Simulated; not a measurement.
The numbers below are computed, except where a source is named.
Question: Numerical settings for the einsteinium ion Es+, [Rn] 5f11 7s1. Code: a radial shooting solver on a logarithmic mesh with Libxc functionals. Model: scalar-relativistic Kohn-Sham, r2SCAN, spin-polarised, spherical densities, finite nucleus; open shells are filled with parallel spins first (spin-orbit coupling, left out, can overturn this in heavy ions); meta-GGA in the generalised Kohn-Sham scheme; Fermi nuclear charge, rms radius 5.85 fm (estimated from 0.836 A^(1/3) + 0.57 fm). The defaults (mesh step 0.008 in ln r, mesh end at 40 bohr or more with all orbitals vanishing there, Anderson mixing 0.5 over 9 steps, residual threshold near 1e-9 with the energy settled to 1e-9 hartree or 1e-11 of itself, here a cap of 94 iterations) give E = -33798.374 hartree and 5f at -9.896 eV in 13 iterations. Run on one thread of a shared host, so times are rough (Arm Neoverse N1): 0.43 s of CPU time, 0.43 s wall, 13 iterations on 2398 mesh points. One setting is changed at a time: mesh step in ln r 0.2; mesh step in ln r 0.005; mesh step in ln r 0.012; mesh end (bohr) 3; mesh end (bohr) 8; residual threshold 0.01; residual threshold 0.1; mixing 1.5; linear mixing, mixing 0.2; linear mixing, mixing 0.05; mixing history 20; iteration cap 2. Which runs fail to converge, and which converge to a wrong energy?

Answer: Not converged within the cap: mesh step in ln r 0.2; mixing 1.5; linear mixing, mixing 0.05; iteration cap 2. Settled on a wrong energy, with an occupied level pushed above zero by the early mesh end: mesh end (bohr) 3 (+2 hartree). Apart from these: settings that end as converged yet miss the energy by more than 1 mhartree: mesh end (bohr) 8 (+0.00224 hartree).
